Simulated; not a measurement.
CH₅MgNS, SMILES `C[S][Mg][NH2]`. Total charge 0; spin multiplicity 1.

```json
{"atom": "C1", "x (Å)": "1.466", "y (Å)": "0.884", "z (Å)": "1.314"}
{"atom": "S2", "x (Å)": "-0.200", "y (Å)": "0.284", "z (Å)": "1.761"}
{"atom": "Mg3", "x (Å)": "-1.046", "y (Å)": "-0.482", "z (Å)": "-0.222"}
{"atom": "N4", "x (Å)": "-1.737", "y (Å)": "-1.110", "z (Å)": "-1.855"}
{"atom": "H5", "x (Å)": "2.100", "y (Å)": "0.083", "z (Å)": "0.934"}
{"atom": "H6", "x (Å)": "1.426", "y (Å)": "1.693", "z (Å)": "0.584"}
{"atom": "H7", "x (Å)": "1.921", "y (Å)": "1.273", "z (Å)": "2.225"}
{"atom": "H8", "x (Å)": "-1.657", "y (Å)": "-2.048", "z (Å)": "-2.218"}
{"atom": "H9", "x (Å)": "-2.273", "y (Å)": "-0.577", "z (Å)": "-2.523"}
```

(1) List the harmonic frequencies (cm⁻¹, unscaled) at PBE0-D4/def2-TZVP. (Estimate.)

(2) Is this a minimum?

(3) Give the ideal-gas thermochemistry at 298.15 K and 1 bar (rigid rotor, harmonic oscillator; point group Cs, symmetry number 1).

(4) And at 400, 500, 600, 800 and 1000 K?

(5) Rotational constants (cm⁻¹)?

Answers

(1) Computed: 66, 76, 103, 122, 176, 300, 374, 529, 719, 743, 959, 973, 1348, 1475, 1479, 1558, 3060, 3144, 3146, 3584, 3665.

(2) Yes, all 21 modes are real.

(3) Zero-point energy 165.1 kJ/mol; H(298) − E = 187.8 kJ/mol; entropy 363.1 J/(mol·K), of which translation 164.6, rotation 110.6, vibration 87.9; G(298) − E = 79.5 kJ/mol. Modes under 100 cm⁻¹ are hindered rotations or soft bends, so the harmonic entropy is rough.

(4) 
```csv
T (K),H − E (kJ/mol),S (J/mol/K),G − E (kJ/mol)
400,199.0,395.3,40.9
500,211.2,422.4,0.0
600,224.3,446.3,-43.5
800,252.8,487.3,-137.0
1000,283.8,521.7,-238.0
```

(5) 0.4754, 0.06056, 0.05474.

Wall-clock times of runs on this molecule (9 atoms): PBE0-D4/def2-TZVP relaxation, 22 s; PBE0-D4/def2-TZVP vibrational analysis, 2.2 min. They ran on 2 threads (processor not recorded). The program was a development build.
